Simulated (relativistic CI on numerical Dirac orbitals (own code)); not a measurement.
# Electric-dipole lines of Fl57+

Method of calculation: Dirac-Coulomb-Breit CI, separate exchange-only KLI orbitals for each configuration, QED by a radiative potential, unscaled Slater integrals (own radial code, finite nucleus).

CI space (outside the closed core [Ar] 3d10): 4s2 4p6 4d10 4f11, 4s2 4p6 4d9 4f12, 4s2 4p6 4d8 4f13, 4s2 4p6 4d10 4f10 5s, 4s2 4p6 4d10 4f9 5s2, 4s2 4p5 4d10 4f12, 4s2 4p6 4d10 4f10 5p, 4s2 4p6 4d10 4f9 5s 5p, 4s2 4p6 4d9 4f11 5s, 4s2 4p6 4d9 4f10 5s2, 4s2 4p4 4d10 4f13, 4s2 4p6 4d10 4f10 5d, 4s2 4p6 4d10 4f9 5p2, 4s 4p6 4d10 4f12, 4s2 4p5 4d9 4f13, 4s2 4p6 4d10 4f10 6s, 4p6 4d10 4f13, 4s 4p6 4d9 4f13, 4s 4p5 4d10 4f13, 4s 4p6 4d10 4f11 5s, 4p6 4d10 4f12 5s, 4p6 4d10 4f12 5p, 4p6 4d10 4f11 5s2. Levels of other configurations are missing.

| λ vac (nm) | Lower | Upper | A (s⁻¹) | log gf | S velocity/length |
| --- | --- | --- | --- | --- | --- |
| 1.9125 | 4s2 4p6 4d10 4f11 4I°_13/2 [7] | 4s2 4p6 4d9 4f12 2I_13/2 [381] | 1.81e+12 | 0.14 | 0.97 |
| 1.9241 | 4s2 4p6 4d10 4f11 2I°_13/2 [16] | 4s2 4p6 4d9 4f12 2H_11/2 [396] | 8.37e+12 | 0.75 | 0.88 |
| 1.9258 | 4s2 4p6 4d10 4f11 4I°_13/2 [7] | 4s2 4p6 4d9 4f12 4H_11/2 [373] | 4.13e+12 | 0.44 | 0.89 |
| 1.9321 | 4s2 4p6 4d10 4f11 2I°_11/2 [17] | 4s2 4p6 4d9 4f12 2G_9/2 [394] | 5.80e+12 | 0.51 | 0.89 |
| 1.9351 | 4s2 4p6 4d10 4f11 2H°_9/2 [8] | 4s2 4p6 4d9 4f12 2G_7/2 [379] | 3.69e+12 | 0.22 | 0.91 |
| 1.9386 | 4s2 4p6 4d10 4f11 2K°_15/2 [11] | 4s2 4p6 4d9 4f12 2I_13/2 [381] | 6.96e+12 | 0.74 | 0.87 |
| 1.9483 | 4s2 4p6 4d10 4f11 2H°_11/2 [9] | 4s2 4p6 4d9 4f12 4H_11/2 [373] | 2.89e+12 | 0.30 | 0.98 |
| 2.2277 | 4s2 4p6 4d10 4f11 4I°_15/2 [1] | 4s2 4p6 4d9 4f12 4H_13/2 [97] | 8.64e+12 | 0.95 | 0.88 |
| 2.2363 | 4s2 4p6 4d10 4f11 2H°_11/2 [3] | 4s2 4p6 4d9 4f12 2G_9/2 [114] | 6.62e+12 | 0.70 | 0.91 |
| 2.2534 | 4s2 4p6 4d10 4f11 2H°_9/2 [8] | 4s2 4p6 4d9 4f12 2G_7/2 [190] | 2.99e+12 | 0.26 | 0.90 |
| 2.2594 | 4s2 4p6 4d10 4f11 4I°_13/2 [7] | 4s2 4p6 4d9 4f12 4H_11/2 [161] | 4.66e+12 | 0.63 | 0.89 |
| 2.2597 | 4s2 4p6 4d10 4f11 4G°_9/2 [13] | 4s2 4p6 4d9 4f12 4F_7/2 [207] | 4.18e+12 | 0.41 | 0.93 |
| 2.2615 | 4s2 4p6 4d10 4f11 2H°_11/2 [9] | 4s2 4p6 4d9 4f12 4F_9/2 [188] | 4.71e+12 | 0.56 | 0.91 |
| 2.2625 | 4s2 4p6 4d10 4f11 2G°_9/2 [2] | 4s2 4p6 4d9 4f12 2F_7/2 [90] | 5.90e+12 | 0.56 | 0.91 |
| 2.2629 | 4s2 4p6 4d10 4f11 2F°_7/2 [6] | 4s2 4p6 4d9 4f12 2D_5/2 [131] | 5.82e+12 | 0.43 | 0.96 |
| 2.2667 | 4s2 4p6 4d10 4f11 2I°_11/2 [17] | 4s2 4p6 4d9 4f12 2H_9/2 [213] | 2.94e+12 | 0.35 | 0.89 |
| 2.2670 | 4s2 4p6 4d10 4f11 4F°_7/2 [10] | 4s2 4p6 4d9 4f12 2F_5/2 [183] | 3.03e+12 | 0.15 | 0.93 |
| 2.2691 | 4s2 4p6 4d10 4f11 2D°_5/2 [5] | 4s2 4p6 4d9 4f12 2P_3/2 [117] | 4.98e+12 | 0.19 | 0.98 |
| 2.2721 | 4s2 4p6 4d10 4f11 2K°_15/2 [11] | 4s2 4p6 4d9 4f12 2I_13/2 [179] | 4.83e+12 | 0.72 | 0.86 |
| 2.2727 | 4s2 4p6 4d10 4f11 4D°_7/2 [21] | 4s2 4p6 4d9 4f12 4P_5/2 [216] | 6.04e+12 | 0.45 | 0.97 |
| 2.2814 | 4s2 4p6 4d10 4f11 2I°_13/2 [16] | 4s2 4p6 4d9 4f12 2I_11/2 [202] | 2.93e+12 | 0.44 | 0.87 |
| 2.2943 | 4s2 4p6 4d10 4f11 2G°_9/2 [2] | 4s2 4p6 4d9 4f12 2G_9/2 [71] | 4.44e+12 | 0.54 | 1.01 |
| 2.2945 | 4s2 4p6 4d10 4f11 2L°_17/2 [18] | 4s2 4p6 4d9 4f12 2K_15/2 [198] | 3.96e+12 | 0.70 | 0.84 |
| 2.3034 | 4s2 4p6 4d10 4f11 2F°_7/2 [6] | 4s2 4p6 4d9 4f12 2F_7/2 [111] | 3.14e+12 | 0.30 | 1.02 |
| 2.3140 | 4s2 4p6 4d10 4f11 2P°_3/2 [4] | 4s2 4p6 4d9 4f12 2P_3/2 [70] | 3.05e+12 | -0.01 | 0.99 |
| 2.3290 | 4s2 4p6 4d10 4f11 2H°_11/2 [3] | 4s2 4p6 4d9 4f12 2H_11/2 [66] | 3.57e+12 | 0.54 | 0.99 |
| 2.3346 | 4s2 4p6 4d10 4f11 4I°_15/2 [1] | 4s2 4p6 4d9 4f12 4I_15/2 [60] | 2.93e+12 | 0.58 | 0.98 |
| 2.3541 | 4s2 4p6 4d10 4f11 4I°_13/2 [7] | 4s2 4p6 4d9 4f12 2I_13/2 [126] | 1.01e+12 | 0.07 | 0.98 |
| 2.3546 | 4s2 4p6 4d10 4f11 2I°_13/2 [16] | 4s2 4p6 4d9 4f12 2I_13/2 [146] | 2.22e+12 | 0.41 | 0.96 |
| 2.4041 | 4s2 4p6 4d10 4f11 2G°_9/2 [2] | 4s2 4p6 4d9 4f12 4G_11/2 [55] | 7.10e+11 | -0.13 | 1.10 |

Terms are leading LS components. Brackets give the number of a level in order of energy, since labels repeat. The list gives strong lines, with weight on those to low levels, among the lowest 400 of 9927 levels, so that lines to higher ones, which can be the strongest, are missing. Levels whose partners in the same complex of configurations lie outside the list can be far off, and so can their lines. Rates are taken at the computed energies, electric ones in the length gauge. A velocity-to-length ratio far from 1 marks an uncertain rate.

At this charge energies of transitions that change n are usually good to better than 1 %, and those within a shell (Δn = 0) to a few per cent.

LS names give the leading component of a level, which can be under half, so a name can repeat, a term be missing and a line seem to break the LS rules.

The calculation behind this took 11 s of wall time on one thread (processor not recorded).
